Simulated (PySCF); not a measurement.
Ligands exchanged one at a time, In F-N(CH3)2. All species are isolated molecules in the gas phase. One relaxed conformer stands for each flexible species; it need not be the lowest. Strings in code marks are SMILES.

The S1 excitation (TDA) from two functionals at the same geometries (CAM-B3LYP-D3(BJ)/def2-SVP), both in PySCF: PBE-D3(BJ)/def2-TZVP and TPSSh-D3(BJ)/def2-TZVP. Excitations are Tamm–Dancoff values on a coarser integration grid. The basis has no diffuse functions, so Rydberg states are missing or too high.

```
species                                                                                                  PBE-D3(BJ)/def2-TZVP (eV)  TPSSh-D3(BJ)/def2-TZVP (eV)
-------------------------------------------------------------------------------------------------------  -------------------------  ---------------------------
0 of 3 F replaced by N(CH3)2 (`[F][In]([F])[F]`)                                                                              5.01                         5.68
1 of 3 F replaced by N(CH3)2                                                                                                  2.55                         2.99
2 of 3 F replaced by N(CH3)2 (`[F][In]([N](C)C)[N](C)C` (C–N–In–F torsion 180°, F–In–N–C torsion 180°))                       2.71                         3.16
3 of 3 F replaced by N(CH3)2 (`C[N](C)[In]([N](C)C)[N](C)C`)                                                                  2.96                         3.44
```

Over these rows, drawn at random from the members with no instability flagged (it was tested for open shells, ions and some series alone), PBE minus TPSSh-D3(BJ): mean -0.51 eV, from -0.67 eV to -0.44 eV.
